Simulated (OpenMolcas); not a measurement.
# Au3+ in a ligand field

Au3+ with 6 ligands (cyanide (C-bound)) in octahedral coordination (Oh) at 2.23 Å. A charge of +0.5 e stands 2.8 Å behind each ligand. Ligand basis ANO-RCC-VDZP.

```json
{"Program": "OpenMolcas 26.06", "Method": "CASSCF", "Basis": "ANO-RCC-VTZP [8s7p5d3f1g]", "Scalar Hamiltonian": "DKH2, point nucleus", "Active space": "8 electrons in 5 orbitals (5d)", "State averaging": "2S+1 = 3 even, 10 roots; 2S+1 = 1 even, 15 roots", "Spin-orbit coupling": "RASSI with atomic mean-field integrals over the reference wave functions"}
```

The lowest spin-free states (labels of O, the rotations of Oh), above the lowest:

```tsv
State	Degeneracy	E (cm-1)
3A2	1	0.0
1E	2	9012
1A1	1	17750
3T2	3	33983
3T1	3	40922
2S+1 = 1	3	42771
2S+1 = 1	3	45839
3T1	3	73554
1T2	3	83969
1E	2	84136
1A1	1	99972
```

The lowest levels with spin-orbit coupling:

```csv
E (cm-1),Degeneracy,2S+1
0.0,3,3
8666,2,1
17324,1,1
31835,2,3
32225,3,3
34695,3,3 (88 %)
37906,1,3
41733,3,3 (83 %)
43327,3,3
43985,2,3
44231,1,3
45587,3,1 (68 %)
48311,3,1 (88 %)
70112,1,3
73913,3,3
76967,3,3 (84 %)
77056,2,3
87466,2,1 (89 %)
87542,3,1 (85 %)
104010,1,1
```

Powder χT (cm3 K/mol): 1.26 at 2 K, 1.26 at 10 K, 1.26 at 50 K, 1.26 at 100 K, 1.26 at 200 K, 1.26 at 300 K. The effective moment at 300 K is 2.828 √(χT) = 3.18 μB.

The lowest level has 2S+1 = 3, for which the spin-only value is χT = S(S+1) / 2 = 1.000 cm3 K/mol (g = 2). The computed 1.264 at 300 K differs by +0.264, through orbital momentum, spin-orbit coupling and any other state in reach.

Metal share of the active 5d orbitals (Löwdin): 69, 69, 91, 91, 91 %; Mulliken charge of the metal 0.20.

A least-squares ligand-field fit to the states below 45000 cm-1, each weighted by its degeneracy and with a free common offset, gives 10Dq = 33803 cm-1, B = 631 cm-1 and C = 2047 cm-1 (C/B = 3.24), with an rms deviation of 126 cm-1.

Without dynamic correlation the repulsion within the d shell is too large (B by tens of per cent), so at a given field states of lower spin stand too high. Real 4d8 and 5d8 ions are as a rule square planar and diamagnetic. The least metal-like active orbital is 69 % on the metal (Löwdin) and no ligand orbital is active, so the numbers are rough. With metal d orbitals alone the field can be off either way by tens of per cent. Ligand-to-metal charge-transfer states are missing. With cyanide B can be far above the real value. With no ligand orbital active B as a rule stays too high, so bands that hang on it stand too high and its fall with covalency is understated. No π* orbital is active, which lowers the field, and the bond length is a model value, so 10Dq can be off either way by tens of per cent, and charge-transfer states below the high d-d states are missing. No measured value stands beside these numbers; the geometry was imposed, not optimised, and the real ion may take another.

The RASSCF and RASSI steps took 2.1 min on 1 thread of Arm Neoverse V1 (shared host); the integral step is not counted.
